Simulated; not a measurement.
A set of 12 reactions (ligand exchange), with CCSD(T)/CBS values in kJ/mol:

| reaction | ΔE |
| --- | --- |
| `[CH3][Ga]([F])[SH]` + HI → `[CH3][Ga]([F])[I]` + H₂S | -41.6 |
| `C[O][AlH][S][SiH3]` + H₂S → `[SiH3][S][AlH][SH]` + CH₃OH | 17.8 |
| `F[CH](F)[AlH2]` + `O[SiH3]` → `[AlH2][O][SiH3]` + `FCF` | -197.1 |
| `[Cl][SnH2][GeH3]` + `N[SiH](F)F` → `F[SiH](F)[NH][GeH3]` + `[Cl][SnH3]` | 42.8 |
| `CC(C)B(O)O` + `FC(F)(F)[SeH]` → `OB(O)[Se]C(F)(F)F` + `CCC` | -60.7 |
| `[SiH3][SiH2]BCl` + `[SH][GeH3]` → `[SiH3][SiH2][S][GeH3]` + `BCl` | -75.9 |
| `B[CH2][GaH][CH3]` + `O[SiH3]` → `BO[SiH3]` + `[CH3][GaH][CH3]` | -96.4 |
| `[BH2][SnH2][CH2]Cl` + `O[SiH2][GeH2][F]` → `BO[SiH2][GeH2][F]` + `Cl[CH2][SnH3]` | -130.1 |
| `O[SiH2][SnH2][SiH3]` + `C=C[SiH2]N` → `C=C[SiH2]N[SiH2]O` + `[SiH3][SnH3]` | -55.2 |
| `CC[SiH2]S` + H₂Se → `CC[SiH2][SeH]` + H₂S | -8.1 |
| `CC(=S)[NH][AlH2]` + `C=N` → `C=[N][AlH2]` + `CC(N)=S` | 14.5 |
| `NC(N)(N)[SiH3]` + `N=CCF` → `FC/C=N\[SiH3]` + `NC(N)N` | -56.5 |

Computed with an electronic-structure code on PBE0-D4/def2-TZVP structures; ΔE is electronic, products minus reactants. CCSD(T)/CBS is the MP2 limit (def2-TZVPP, def2-QZVPP) plus CCSD(T) − MP2 in def2-TZVPP, frozen cores. This one scheme is used for every species. Functionals use def2-TZVPP. B3LYP here is the variant with VWN-RPA as its local correlation; programs differ in this. Elements past krypton have def2 core potentials. For Ga, Ge, I, Se, Sn outer-core shells are correlated without core-valence functions, which leaves a few kJ/mol of doubt a bond. Scalar relativity is left out up to krypton. One conformer a species, not always the lowest. Close contacts that the SMILES don't draw, and that count in the energies: Al···F 1.96 Å in `F[CH](F)[AlH2]`; Cl···B 2.10 Å in `[BH2][SnH2][CH2]Cl`.

(1) Give the mean, mean absolute and largest difference (level minus CCSD(T)/CBS, kJ/mol) for: r2SCAN-D4, B3LYP-D4, ωB97X-V, B2PLYP, r2SCAN, B3LYP, HF/def2-TZVPP, MP2/def2-TZVPP, CCSD(T)/def2-TZVPP, HF/def2-QZVPP, MP2/def2-QZVPP, SCS-MP2/def2-QZVPP, MP2/CBS(def2), CCSD/CBS(def2). (Estimate.)

The largest T1 diagnostic in the set is 0.017, for `CC(=S)[NH][AlH2]` (customary mark 0.02).

CCSD(T)/CBS is a level of theory with its own doubt, and the functionals carry their triple-zeta basis error, so these figures describe this set and don't rank the functionals.

Answers

(1) Computed: 
| level | mean | mean absolute | largest |
| --- | --- | --- | --- |
| r2SCAN-D4 | 0.8 | 3.6 | -12.3 |
| B3LYP-D4 | -2.1 | 4.3 | -15.0 |
| ωB97X-V | -1.7 | 4.2 | -10.6 |
| B2PLYP | -3.0 | 5.3 | -16.3 |
| r2SCAN | 0.8 | 4.0 | -13.3 |
| B3LYP | -2.0 | 7.3 | -20.5 |
| HF/def2-TZVPP | -15.8 | 18.2 | -70.1 |
| MP2/def2-TZVPP | -3.3 | 3.8 | -10.5 |
| CCSD(T)/def2-TZVPP | -1.5 | 3.8 | -10.1 |
| HF/def2-QZVPP | -16.0 | 18.7 | -71.6 |
| MP2/def2-QZVPP | -2.5 | 3.2 | -9.1 |
| SCS-MP2/def2-QZVPP | -4.4 | 5.3 | -12.0 |
| MP2/CBS(def2) | -1.9 | 3.8 | -10.7 |
| CCSD/CBS(def2) | -1.8 | 2.4 | -9.3 |

Wall-clock times of runs on species here (2 to 15 atoms): PBE0-D4/def2-TZVPP single point (45 runs), 0.25 to 6.5 s each on 2 to 4 threads, plus one NVIDIA H100 GPU for 3 of the runs; r2SCAN-D4/def2-TZVPP single point (45 runs), 0.45 to 12 s each on 2 to 4 threads, plus one NVIDIA H100 GPU for 3 of the runs; wB97X-V/def2-TZVPP single point (45 runs), 0.45 to 18 s each on 2 to 4 threads, plus one NVIDIA H100 GPU for 3 of the runs; MP2/def2-QZVPP single point (37 runs), 3.5 to 51 s each on 2 to 4 threads, plus one NVIDIA H100 GPU for 3 of the runs; PBE0-D4/def2-TZVP relaxation (45 runs), 0.6 s to 2.6 min each on 2 to 4 threads, plus one NVIDIA H100 GPU for 3 of the runs; PBE0-D4/def2-TZVP vibrational analysis (31 runs), 2.9 s to 5.3 min each on 2 to 4 threads. They ran on various AMD EPYC, Arm Neoverse and Intel Xeon processors (where recorded). Some hosts and some GPUs were shared with other jobs. The program was a development build.
